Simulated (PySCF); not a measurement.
C4H4ClF, SMILES F/C(Cl)=C\C=C. Atoms are numbered in the order given.

```xyz
10

C     -0.4352    -3.1118     0.0000
C      0.2124    -1.9311     0.0000
C     -0.4553    -0.6465     0.0000
C      0.2032     0.5274     0.0000
F      1.5287     0.6038     0.0000
Cl    -0.5442     2.0752     0.0000
H     -1.5292    -3.1621     0.0000
H      0.1116    -4.0579     0.0000
H      1.3083    -1.9145     0.0000
H     -1.5476    -0.6066     0.0000
```

Geometry: r2SCAN-D4/def2-SVP. One conformer was computed; it need not be the lowest.

The numbers are results of PBE/def2-TZVP in PySCF, not measurements.

ESP charges are fitted to the potential on shells at 1.4 to 2.0 van der Waals radii. Atomic charges (e):

```tsv
atom	IAO	meta-Löwdin	ESP fit	Mulliken	Löwdin
C1	-0.32	-0.26	-0.59	-0.27	-0.20
C2	-0.14	-0.10	[?]	-0.07	-0.20
C3	-0.22	-0.18	-0.28	-0.18	-0.20
C4	0.23	0.24	[?]	0.21	-0.63
F5	-0.22	-0.21	-0.08	-0.12	0.23
Cl6	0.02	0.00	[?]	-0.05	0.43
H7	0.15	0.12	0.23	0.11	0.12
H8	0.16	0.13	0.21	0.12	0.13
H9	0.16	0.13	[?]	0.11	0.15
H10	0.17	0.14	0.18	0.12	0.16
```

What belongs in the gaps? (The exact figures need the calculation; the answer reports its results.)


- C2, ESP fit: 0.12
- C4, ESP fit: 0.13
- Cl6, ESP fit: -0.03
- H9, ESP fit: 0.11

Computed Mayer and Wiberg (Löwdin basis) orders of the bonds:
```
bond    Mayer  Wiberg
------  -----  ------
C1–C2    1.83    2.07
C2–C3    1.12    1.34
C3–C4    1.72    1.90
C4–F5    1.15    1.80
C4–Cl6   1.19    1.77
C1–H7    0.95    0.89
C1–H8    0.95    0.89
C2–H9    0.94    0.82
C3–H10   0.93    0.80
```
